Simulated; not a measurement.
Results of a calculation; reference values are marked as such.
Valence configurations of neutral fermium (all share [Rn]). Level of theory: scalar-relativistic Kohn-Sham, BLYP, spin-polarised, spherical densities, point nucleus; open shells are filled with parallel spins first (spin-orbit coupling, left out, can overturn this in heavy ions) (a radial shooting solver on a logarithmic mesh with Libxc functionals). Energies are relative to 5f12 7s2; eigenvalues in eV for spin up.

valence           E (eV)  moment (Bohr magnetons)    e(5f)   e(6d)   e(7p)   e(7s)
5f12 7s2           0.000                        2   -5.250       -       -  -4.011
5f11.5 6d0.5 7s2   2.252                        3   -7.799  -1.119       -  -4.548
5f11.5 7s2 7p0.5   2.420                        3   -9.047       -  -1.370  -5.211
5f13.5 6d0.5       4.784                        1   -0.346  -0.356       -       -
5f13 6d1           4.875                        2   -1.776  -0.526       -       -
5f11 6d1 7s2       5.248                        4  -10.194  -1.694       -  -4.932
5f11 7s2 7p1       6.308                        4  -12.909       -  -1.901  -6.312
5f12 7p2           7.003                        4   -8.746       -  -2.312       -
5f11 6d2 7s1       7.767                        6   -9.449  -1.590       -  -4.991

NIST lists [Rn] 5f12 7s2 as the ground configuration; this level of theory agrees among the configurations tried. The energies are those of spherical high-spin densities, not of single terms. No valid solution was reached for [Rn] 5f13 7s1.

Time and hardware: 10 timed runs behind this (1 unconverged or failed) lasted 0.57 to 6.1 s of wall time each (median 0.58 s), on one thread (processor not recorded).
